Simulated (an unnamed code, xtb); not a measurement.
# Ranking isomers of C2H5AlF2O

4 gas-phase structures of C2H5AlF2O, from a drawn sample of its isomers (lower ones may exist). Each was relaxed with GFN2-xTB; where two conformers were screened, the lower at r2SCAN-D4/def2-SVP is listed:

A. `CC[O][Al]([F])[F]`, a singlet
B. `C[C@H](F)[O][AlH][F]`, a singlet
C. a singlet given by its coordinates
D. a singlet given by its coordinates

D (Å):

```xyz
11

C     1.0508   -0.4246   -2.4644
C     0.2519    0.0192   -1.2498
Al   -0.9748   -1.5716   -1.5294
F    -0.7377   -2.9442   -0.6361
F    -2.4095   -1.3499   -2.3240
O     0.3499   -1.6229   -2.8997
H     0.7295   -2.0481   -3.6778
H     2.0840   -0.6931   -2.2291
H     1.0367    0.3014   -3.2817
H    -0.1536    1.0186   -1.3930
H     0.8773    0.0479   -0.3601
```

Close contacts (Å): C1–C2 1.52, C1–O6 1.45, C2–Al3 2.03, Al3–F4 1.65, Al3–F5 1.65, Al3–O6 1.91, C1–H8 1.09, C1–H9 1.09, C2–H10 1.09, C2–H11 1.09, O6–H7 0.96.

C (Å):

```xyz
11

C     0.3712    0.2889   -0.4886
C    -0.0676   -0.9136   -0.1883
Al   -1.3241    1.6608    1.6326
F    -1.0940    3.3106    1.5607
F    -2.6805    0.9593    0.9838
O    -0.0635    1.3967    0.2168
H     0.3144    2.2244   -0.1004
H     1.0786    0.5019   -1.2796
H     0.2596   -1.7808   -0.7283
H    -0.7775   -1.0406    0.6113
H    -0.7207    0.9566    2.8170
```

Close contacts (Å): C1–C2 1.31, C1–O6 1.38, Al3–F4 1.67, Al3–F5 1.66, Al3–O6 1.91, C1–H8 1.08, C2–H9 1.07, C2–H10 1.08, Al3–H11 1.50, O6–H7 0.96.

**Question.** Make a reasoned guess at their ranking by r2SCAN-D4/def2-SVP single-point energy.

**Answer.** Calculated order at r2SCAN-D4/def2-SVP: A (0.0), D (10.7), C (35.4), B (44.8) kcal/mol.

Energies above the lowest of each column, in kcal/mol; the last columns are at PBE0-D4/def2-SVP geometries and were run for some of them only (a dash: not run or not comparable):

```
structure  GFN2-xTB  HF/STO-3G  r2SCAN-D4/def2-SVP  PBE0-D4/def2-SVP  CCSD(T)/def2-SVP + ΔMP2/def2-TZVPP
        A       0.0        8.0                 0.0               0.0                                 0.0
        D      23.5        0.0                10.7               9.4                                14.3
        C      22.4       49.9                35.4              33.5                                35.8
        B      28.7       33.1                44.8                 –                                   –
```

CCSD(T)/def2-SVP + ΔMP2/def2-TZVPP puts A lowest of those it was run on; HF/STO-3G picks D. Flexible structures stand in one conformer each, not always the lowest. Frequencies (GFN2-xTB) were run for A, C, D alone. The ΔMP2 step shifts differences by up to 4.2 kcal/mol, which makes them less sure. ΔMP2 is the change of the MP2 energy from the smaller to the larger basis.

Over these structures GFN2-xTB departs from r2SCAN-D4/def2-SVP by 10.5 kcal/mol on average once a common shift is removed. The r2SCAN-D4/def2-SVP energy: about 2.1 s on a shared host (unnamed code).

Hardware used for the timed runs behind this: 2 threads of Intel Xeon Platinum 8259CL (Skylake/Cascade Lake). The machines were shared, and the unnamed code was a development build.
